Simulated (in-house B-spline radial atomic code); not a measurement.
Spin-orbit splittings of orbital energies (j = l + 1/2 less j = l - 1/2) and ratios of mean radii (lower j over upper j) along the 42-electron series, configuration [Kr] 4d6. Computed with an all-electron radial atomic-structure program (B-spline basis): Dirac-Hartree-Fock, average of the configuration, finite nuclei.

```csv
ion,Z,splitting of 3d (eV),radius ratio of 3d,splitting of 2p (eV),radius ratio of 2p,splitting of 4d (eV),radius ratio of 4d
At43+,85,126.65,0.96852,2603.76,0.8491,38.37,0.98014
Rn44+,86,133.92,0.96775,2754.81,0.84497,40.838,0.97967
Fr45+,87,?,?,?,?,?,?
Ra46+,88,149.43,0.96617,3080.02,0.83645,46.132,0.97871
Ac47+,89,157.68,0.96536,3254.91,0.83206,48.965,0.97822
Th48+,90,?,?,?,?,?,?
Pa49+,91,175.22,0.96372,3631.1,0.82302,55.023,0.97721
U50+,92,184.53,0.96288,3833.18,0.81837,58.256,0.9767
Np51+,93,194.21,0.96203,4045.47,0.81361,61.63,0.97617
Pu52+,94,204.28,0.96117,4268.01,0.80876,65.15,0.97564
Am53+,95,214.75,0.9603,4501.7,0.80381,68.821,0.97511
Cm54+,96,?,?,?,?,?,?
Bk55+,97,236.92,0.95853,5004.51,0.79358,76.631,0.97401
```

Problem. Fill in the row of Fr45+.

Solution. splitting of 3d (eV): 141.51; radius ratio of 3d: 0.96696; splitting of 2p (eV): 2913.46; radius ratio of 2p: 0.84075; splitting of 4d (eV): 43.425; radius ratio of 4d: 0.97919.

Problem. Fill in the row of Th48+.

Solution. splitting of 3d (eV): 166.27; radius ratio of 3d: 0.96455; splitting of 2p (eV): 3438.4; radius ratio of 2p: 0.82759; splitting of 4d (eV): 51.927; radius ratio of 4d: 0.97772.

Problem. Fill in the row of Cm54+.

Solution. splitting of 3d (eV): 225.62; radius ratio of 3d: 0.95942; splitting of 2p (eV): 4747.08; radius ratio of 2p: 0.79874; splitting of 4d (eV): 72.646; radius ratio of 4d: 0.97456.

Problem. With what power of Z does the column «splitting of 3d (eV)» change over this range?

Solution. A fit of the logarithm of its size against log Z from Z = 85 to 97 has slope 4.74. An unscreened hydrogenic electron would give 4 at low Z; screening and relativity both raise the apparent power.

Cost: 13 timed runs behind this needed 0.43 to 0.93 s of wall time each (median 0.64 s), on one thread (processor not recorded).
